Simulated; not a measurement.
Results of a calculation; reference values are marked as such.
All-electron atom: Am3+ in [Xe] 4f14 5d10 5f6 6s1.5 6p6 7s0.5 (fractional occupations, a model configuration).

Code: a radial shooting solver on a logarithmic mesh with Libxc functionals. Model: Dirac Kohn-Sham, exchange-only LDA, spin-unpolarised, spherical densities, finite nucleus; open shells fill j = l - 1/2 first; Fermi nuclear charge, rms radius 5.9048 fm.

Energy parts (eV):
part                   energy
total              -829093.71
kinetic            1031902.95
electron-nucleus  -2153214.91
Hartree             305330.54
exchange            -13112.30

Orbitals (lengths in bohr, moments of r in powers of bohr; <r^-3> diverges for s and p1/2; r(max) is where P^2 peaks):
\begin{tabular}{lrrrrrr}
orbital & occ. & eigenvalue (eV) & <r> & <r^-3> & r(max) & <1/r> \\ \hline
1s1/2 & 2 & -125013.9 & 0.01303 & - & 0.007671 & 129.7 \\
2s1/2 & 2 & -23661.22 & 0.05383 & - & 0.04625 & 33.04 \\
2p1/2 & 2 & -22877.87 & 0.04334 & - & 0.03266 & 33.06 \\
2p3/2 & 4 & -18388.55 & 0.05399 & 39710 & 0.04200 & 23.65 \\
3s1/2 & 2 & -6054.581 & 0.1403 & - & 0.1308 & 11.98 \\
3p1/2 & 2 & -5689.966 & 0.1315 & - & 0.1207 & 11.91 \\
3p3/2 & 4 & -4647.072 & 0.1506 & 9984 & 0.1392 & 9.412 \\
3d3/2 & 4 & -4062.485 & 0.1296 & 1784 & 0.1067 & 9.319 \\
3d5/2 & 6 & -3854.543 & 0.1351 & 1347 & 0.1115 & 8.833 \\
4s1/2 & 2 & -1590.671 & 0.3041 & - & 0.2904 & 5.144 \\
4p1/2 & 2 & -1423.395 & 0.3016 & - & 0.2858 & 5.041 \\
4p3/2 & 4 & -1146.843 & 0.3391 & 2681 & 0.3214 & 4.180 \\
4d3/2 & 4 & -878.7513 & 0.3343 & 453.0 & 0.3085 & 4.006 \\
4d5/2 & 6 & -828.4065 & 0.3454 & 332.2 & 0.3186 & 3.834 \\
4f5/2 & 6 & -475.1649 & 0.3314 & 83.71 & 0.2685 & 3.581 \\
4f7/2 & 8 & -461.6820 & 0.3368 & 78.00 & 0.2729 & 3.516 \\
5s1/2 & 2 & -379.7084 & 0.6267 & - & 0.5977 & 2.311 \\
5p1/2 & 2 & -312.7445 & 0.6488 & - & 0.6125 & 2.201 \\
5p3/2 & 4 & -244.2691 & 0.7289 & 660.7 & 0.6853 & 1.877 \\
5d3/2 & 4 & -145.5981 & 0.8078 & 93.67 & 0.7343 & 1.657 \\
5d5/2 & 6 & -135.3844 & 0.8357 & 67.57 & 0.7579 & 1.590 \\
5f5/2 & 6 & -30.9493 & 1.223 & 8.450 & 0.9408 & 1.082 \\
5f7/2 & 0 & -29.6580 & 1.254 & 7.669 & 0.9592 & 1.055 \\
6s1/2 & 1.5 & -78.2046 & 1.368 & - & 1.260 & 0.9794 \\
6p1/2 & 2 & -58.1781 & 1.514 & - & 1.365 & 0.8751 \\
6p3/2 & 4 & -46.5348 & 1.737 & 108.1 & 1.558 & 0.7433 \\
7s1/2 & 0.5 & -23.0931 & 3.116 & - & 2.882 & 0.4091 \\
\end{tabular}

The highest occupied level is 7s1/2 at -23.093 eV. The configuration is held as typed, so some empty levels lie below it. The density falls to 0.001 e/bohr^3 at r = 3.86 bohr. Summed over all electrons, <r^2> = 54.47 bohr^2, which gives a Langevin (diamagnetic) susceptibility term of -43.1 x 10^-6 cm^3/mol. The electron density at the nucleus is 7.847e+06 e/bohr^3.

Time and hardware: the calculation behind this needed 0.25 s of wall time on one thread (processor not recorded).
